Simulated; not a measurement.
Species: Ag V. Configuration: [Kr] 4d6 5s1 (not the ground configuration).

All-electron calculation, Dirac Kohn-Sham, LDA (Slater exchange, Perdew-Wang correlation), spin-unpolarised, spherical densities, point nucleus; open shells fill j = l - 1/2 first. Program: a radial shooting solver on a logarithmic mesh with Libxc functionals.

Energy parts (hartree):
total: -5307.35577
kinetic: 5553.58118
electron-nucleus: -12777.44690
Hartree: 2058.66511
exchange-correlation: -142.15516

Orbitals (lengths in bohr, moments of r in powers of bohr; <r^-3> diverges for s and p1/2; r(max) is where P^2 peaks):
orbital  occ.  eigenvalue (hartree)   r(max)      <r^4>      <r>  <r^-3>  small-component weight
1s1/2       2             -931.5504  0.02018  4.466e-06  0.03114       -                2.96e-02
2s1/2       2             -139.2143   0.1142  0.0007927   0.1347       -                6.19e-03
2p1/2       2             -129.6150  0.08820  0.0005156   0.1142       -                6.21e-03
2p3/2       4             -123.1823  0.09247  0.0005943   0.1192    3491                5.96e-03
3s1/2       2             -27.44224   0.3331    0.03722   0.3688       -                1.74e-03
3p1/2       2             -23.62112   0.3193    0.03679   0.3603       -                1.69e-03
3p3/2       4             -22.48434   0.3293    0.04121   0.3712   627.2                1.62e-03
3d3/2       4             -15.69744   0.2716    0.03718   0.3436   96.51                1.51e-03
3d5/2       6             -15.46805   0.2745    0.03854   0.3472   90.84                1.49e-03
4s1/2       2              -5.76258   0.8168      1.219   0.8955       -                4.63e-04
4p1/2       2              -4.53014   0.8501      1.623   0.9499       -                4.11e-04
4p3/2       4              -4.32814   0.8740      1.817   0.9773   111.7                3.92e-04
4d3/2       4              -2.39732   0.9797      4.296    1.168   12.11                2.74e-04
4d5/2       2              -2.36912   0.9886      4.453    1.179   11.33                2.70e-04
5s1/2       1              -1.67742    1.962      36.22    2.127       -                1.05e-04

The highest occupied level is 5s1/2 at -45.645 eV. The density falls to 0.001 e/bohr^3 at r = 3.31 bohr. Summed over all electrons, <r^2> = 25.72 bohr^2, which gives a Langevin (diamagnetic) susceptibility term of -20.4 x 10^-6 cm^3/mol.

The calculation behind this took 0.16 s on one thread (processor not recorded).
